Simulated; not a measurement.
Input (PBE0/def2-TZVPD):

Input:
```yaml
crystal:
  periodic: [false, false, false]
  atoms:
    - {symbol: In, position_ang: [-0.00000000, -0.00000000, -0.03605115]}
    - {symbol: H, position_ang: [0.00000000, 0.00000000, 1.76650620]}
basis:
  gaussian:
    orbitals: def2-TZVPD
hamiltonian:
  xc: {name: PBE0}
total_charge: 1
magnetization: {spin_polarized: true, initial_magnetization: 3}
```

End of the output:

```
WARN dft: RAYON_NUM_THREADS=1 ignored (pool sized by the plan → 1); use --threads N
Functional definition: PBE0
integrals: 0.01 GiB planned
564 factors; their error is unknown
mean field: 0.18 GiB planned
mean field evaluation 1: about -5175.0982 eV, gradient 3.6e0 eV
mean field evaluation 2: about -5175.1621 eV, gradient 2.7e0 eV
mean field evaluation 4: about -5175.1834 eV, gradient 2.8e-2 eV
mean field evaluation 8: about -5175.2280 eV, gradient 6.9e-4 eV
mean field -5175.22804745 eV, -190.1861228482 hartree, gradient 1.0e-5 eV, S^2 3.751990; 0 other end points of the search recorded, 0 dependent functions left out
reference -5175.22807967 eV, -190.1861240324 hartree; 12, 9 occupied and 53, 56 virtual orbitals, 564 factors
Total energy: -5175.22807967 eV, -190.1861240324 hartree
```
